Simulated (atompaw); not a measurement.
## Pseudopotential generation for Th: PAW (atompaw), PBE, scalar-relativistic.

| Item | Value |
| --- | --- |
| Element | Th (Z = 90) |
| Generator | atompaw 4.2.0.5 |
| Type | PAW |
| Functional | PBE |
| Relativity | scalar-relativistic |
| Frozen core | [Xe] 4f14 5d10 |
| Valence charge | 12 |
| Reference configuration | 5f0 6s2 6p6 6d2 7s0 7p0 (charge +2) |
| Partial waves | 6s (bound): rc 2.15 bohr; 7s (bound, empty): rc 2.20 bohr; 6p (bound): rc 3.00 bohr; 7p (bound, empty): rc 3.00 bohr; 6d (bound): rc 2.65 bohr; 6d channel at 2 Ry: rc 3.00 bohr; 5f (bound, empty): rc 1.95 bohr; 5f channel at 2.25 Ry: rc 3.00 bohr |
| Local potential | troulliermartins scheme with l = 4 at -0.5 Ry, radius 2.55 bohr |
| Core correction | smooth core density matched at 2.65 bohr |
| Augmentation charge | sinc compensation charge, radius 2.60 bohr; PAW radius 3.00 bohr; waves and projectors: custom polynom vanderbiltortho |

All-electron outer shells of the reference configuration (PBE, scalar-relativistic, ld1.x):

```json
{"shell": "5p", "level (eV)": "-203.57", "outermost node (bohr)": "0.42", "outermost maximum (bohr)": "0.73"}
{"shell": "5d", "level (eV)": "-103.88", "outermost node (bohr)": "0.44", "outermost maximum (bohr)": "0.83"}
{"shell": "6s", "level (eV)": "-58.80", "outermost node (bohr)": "0.81", "outermost maximum (bohr)": "1.42"}
{"shell": "6p", "level (eV)": "-36.16", "outermost node (bohr)": "0.92", "outermost maximum (bohr)": "1.67"}
{"shell": "5f", "level (eV)": "-16.62", "outermost node (bohr)": "0.46", "outermost maximum (bohr)": "1.15"}
{"shell": "7s", "level (eV)": "-14.99", "outermost node (bohr)": "1.80", "outermost maximum (bohr)": "3.28"}
{"shell": "6d", "level (eV)": "-14.90", "outermost node (bohr)": "1.12", "outermost maximum (bohr)": "2.31"}
{"shell": "7p", "level (eV)": "-10.27", "outermost node (bohr)": "2.21", "outermost maximum (bohr)": "4.16"}
```

Question: Estimate the cutoffs (Ry, on a coarse ladder) from which the occupation-weighted sum of valence levels, in a spherical-Bessel basis at the reference potential, stays within 10 and 1 mRy of its value at 400 Ry.

Answer: 10 Ry and 18 Ry. The cutoffs count occupied waves only; the empty 5f level needs 30 Ry at the loose tolerance.

Question: What does a ghost test show?

Answer: No extra level below or beside the all-electron valence levels (s, p, d, f tested).

Question: Is the overlap operator S = 1 + Σ q|β⟩⟨β| positive definite (Bessel basis up to 400 Ry)?

Answer: Yes: its lowest eigenvalue is 0.10 (s channel).

The atompaw run behind this took 15 s of wall time on one thread (processor not recorded).
